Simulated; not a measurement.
Reactions of CH₇AlOSSi, SMILES `C[O][AlH][S][SiH3]`.

Calculated with an electronic-structure code (gas phase, PBE0-D4/def2-TZVP geometries, no zero-point term in ΔE). CBS: MP2 limit from def2 TZ/QZ plus the TZ coupled-cluster correction, frozen cores. This one scheme is used for every species. DFT in def2-TZVPP. B3LYP here is the variant with VWN-RPA as its local correlation; programs differ in this. def2 core potentials past Kr. For Br, Ge, In, Mo, Sb outer-core shells are correlated without core-valence functions, which leaves a few kJ/mol of doubt a bond. Scalar relativity is left out up to krypton. One conformer a species, not always the lowest. Close contacts that the SMILES don't draw, and that count in the energies: Cl···Al 2.55 Å in `C[O][AlH][CH2]Cl`.

```csv
reaction,CCSD(T)/CBS(def2) (kJ/mol)
`C[O][AlH][S][SiH3]` + `FB(Cl)C[SiH3]` → `[SiH3][CH2][AlH][S][SiH3]` + `COB(F)Cl`,4
`C[O][AlH][S][SiH3]` + `[SiH3][SbH][Cl]` → `[SiH3][Sb]([SiH3])[Cl]` + `C[O][AlH][SH]`,18
`C[O][AlH][S][SiH3]` + `O[SiH](O)Br` → `O[Si](O)([SiH3])Br` + `C[O][AlH][SH]`,?
`C[O][AlH][S][SiH3]` + `[CH3][InH2]` → `[SiH3][CH2][InH2]` + `C[O][AlH][SH]`,48
`C[O][AlH][S][SiH3]` + `[SiH3]C1=CN1` → `[SiH3]C1=CN1[SiH3]` + `C[O][AlH][SH]`,?
`C[O][AlH][S][SiH3]` + `C[SiH2]C#N` → `[CH3][AlH][S][SiH3]` + `CO[SiH2]C#N`,41
`C[O][AlH][S][SiH3]` + `[OH][Mo]([F])([F])(=[S])[Cl]` → `[F][AlH][S][SiH3]` + `C[O][Mo]([OH])([F])(=[S])[Cl]`,-73
`C[O][AlH][S][SiH3]` + `[OH][GeH]([F])[CH2]Cl` → `C[O][AlH][CH2]Cl` + `[OH][GeH]([F])[S][SiH3]`,?
`C[O][AlH][S][SiH3]` + `BN` → `B[NH][AlH][O]C` + `[SiH3]S`,51
`C[O][AlH][S][SiH3]` + `CC(C)S` → `CC(C)S[SiH3]` + `C[O][AlH][SH]`,5
```

**Question.** Fill in the missing values. (Estimate.)

**Answer.** The program gave: `C[O][AlH][S][SiH3]` + `O[SiH](O)Br` → `O[Si](O)([SiH3])Br` + `C[O][AlH][SH]`: +65.1 kJ/mol; `C[O][AlH][S][SiH3]` + `[SiH3]C1=CN1` → `[SiH3]C1=CN1[SiH3]` + `C[O][AlH][SH]`: +35.6 kJ/mol; `C[O][AlH][S][SiH3]` + `[OH][GeH]([F])[CH2]Cl` → `C[O][AlH][CH2]Cl` + `[OH][GeH]([F])[S][SiH3]`: +48.4 kJ/mol.

Largest T1 diagnostic: 0.025, for `C[O][Mo]([OH])([F])(=[S])[Cl]`.

Wall times of runs on species here (6 to 15 atoms): PBE0-D4/def2-TZVPP single point (27 runs), 0.65 to 7.5 s each on 2 to 4 threads, plus one NVIDIA H100 GPU for 2 of the runs; PBE0-D4/def2-TZVP vibrational analysis (18 runs), 9 s to 5.4 min each on 2 to 4 threads, plus one NVIDIA H100 GPU for one of the runs. They ran on various AMD EPYC, Arm Neoverse and Intel Xeon processors (where recorded). Some hosts and some GPUs were shared with other jobs. The program was a development build.
